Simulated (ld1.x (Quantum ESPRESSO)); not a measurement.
**PBEsol PAW dataset for erbium (Er), scalar-relativistic all-electron reference.**

Input for ld1.x (Quantum ESPRESSO) 7.5:

```
&input
   title='Er', zed=68., rel=1, dft='PBESOL', iswitch=3,
   config='[Xe] 4f12 5d0 6s2 6p0',
   nld=4, rlderiv=2.75, eminld=-14.0, emaxld=5.0, deld=0.04
 /
 &inputp
   pseudotype=3, lpaw=.true., tm=.true., lloc=-1, rcloc=0.55,
   nlcc=.true., new_core_ps=.true.,
   which_augfun='PSQ', rmatch_augfun=0.45,
   file_pseudopw='Er.UPF', file_wfcaegen='ae.wfc', file_wfcncgen='nc.wfc', file_beta='beta', file_chi='chi', file_wfcusgen='us.wfc'
 /
8
5S  1  0   2.00   0.00  1.95  2.20  0.0
6S  2  0   2.00   0.00  1.95  2.20  0.0
5P  2  1   6.00   0.00  2.10  2.55  0.0
6P  3  1   0.00   0.00  2.10  2.55  0.0
4D  3  2  10.00   0.00  0.95  1.20  0.0
5D  4  2   0.00   0.00  0.95  1.20  0.0
4F  4  3  12.00   0.00  0.50  0.70  0.0
4F  4  3   0.00   2.20  0.50  0.70  0.0
 &test
   configts(1)='4d10 4f12 5s2 5p6 5d0 6s2 6p0'
 /
```

Command:

```bash
ld1.x < Er.in > Er.out
```

The program printed (shortened: banner, matrices, multipoles, cross overlaps and the repeated all-electron block are left out):

```
[... start of the log left out ...]
     s(4F/4F) =  1.000000  <r> =   0.8326  <r2> =    0.9766  r(max) =   0.5120
     s(5D/5D) =  1.000000  <r> =   3.6254  <r2> =   17.2824  r(max) =   2.1022
     s(6S/6S) =  1.000000  <r> =   4.0003  <r2> =   18.2613  r(max) =   3.3804
     s(6P/6P) =  1.000000  <r> =   5.8299  <r2> =   39.4844  r(max) =   4.6786

     ------------------------ End of All-electron run ------------------------

     --------------------- Generating PAW atomic setup --------------------

      Generating local potential from pseudized AE potential:
      Matching radius rcloc =   0.5500

      Local pseudo, rcloc= 0.552 Estimated cut-off energy=    80.61 Ry

      Computing core charge for nlcc:

       r > 0.33 : true rho core
      Core charge pseudized with two Bessel functions
      Integrated core pseudo-charge :  26.50
      Wfc-us  5S rcutus= 2.183  Estimated cut-off energy=    11.78 Ry
      Wfc-us  6S rcutus= 2.183  Estimated cut-off energy=    23.93 Ry
      Wfc-us  5P rcutus= 2.536  Estimated cut-off energy=    13.38 Ry
      Wfc-us  6P rcutus= 2.536  Estimated cut-off energy=    24.97 Ry
      Wfc-us  4D rcutus= 1.198  Estimated cut-off energy=    87.73 Ry
      Wfc-us  5D rcutus= 1.198  Estimated cut-off energy=    71.94 Ry
      Wfc-us  4F rcutus= 0.709  Estimated cut-off energy=   308.63 Ry
      Wfc-us  4F rcutus= 0.709  Estimated cut-off energy=   318.11 Ry

     Required augmentation: PSQ   radius:    0.450000

 %%%%%%%%%%%%%%%%%%%%%%%%%%%%%%%%%%%%%%%%%%%%%%%%%%%%%%%%%%%%%%%%%%%%%%%%%%%%%%
     Error in routine find_q (1):
     too many iterations
 %%%%%%%%%%%%%%%%%%%%%%%%%%%%%%%%%%%%%%%%%%%%%%%%%%%%%%%%%%%%%%%%%%%%%%%%%%%%%%

     stopping ...
```

The run stopped because no Bessel wave vectors were found for the pseudised augmentation function at its matching radius.

The run took about 0.24 s on one core of a shared server CPU.
